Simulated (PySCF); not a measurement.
Ionisation energy of Rn²⁺ by level of theory

Rn²⁺ [Xe] 4f14 5d10 6s2 6p4 (3P) → Rn³⁺ [Xe] 4f14 5d10 6s2 6p3 (4S), as a difference of total energies. Calculation: PySCF 2.14, in aug-cc-pVTZ-DK3 (9s8p6d3f, 84 functions); the spin-free X2C one-electron Hamiltonian (Gaussian nucleus). Correlated levels: valence: [Xe] 4f14 5d10 frozen. The calculations carry no spin-orbit coupling.

```csv
method,ionisation energy (eV)
UHF,27.527
LDA,29.046
PBE,28.661
PBE0,28.673
r2SCAN,28.583
PBEsol,28.682
BHandHLYP,28.699
MP2 (valence),28.148
SCS-MP2 (valence),28.213
```

Task: How much does correlation contribute at MP2 (valence)?

Result: 28.148 − (27.527) = 0.621 eV, measured against UHF.

Spin-orbit coupling is strong in these open shells (close to jj coupling). The scalar numbers leave it out and a first-order estimate fails, so it can dominate the gap to the real levels.

Errors of the correlated levels include the incompleteness of this basis and the frozen core.

For comparison: 29.4 ± 1 eV (semi-empirical (NIST evaluation); NIST Atomic Spectra Database, ionization energies).
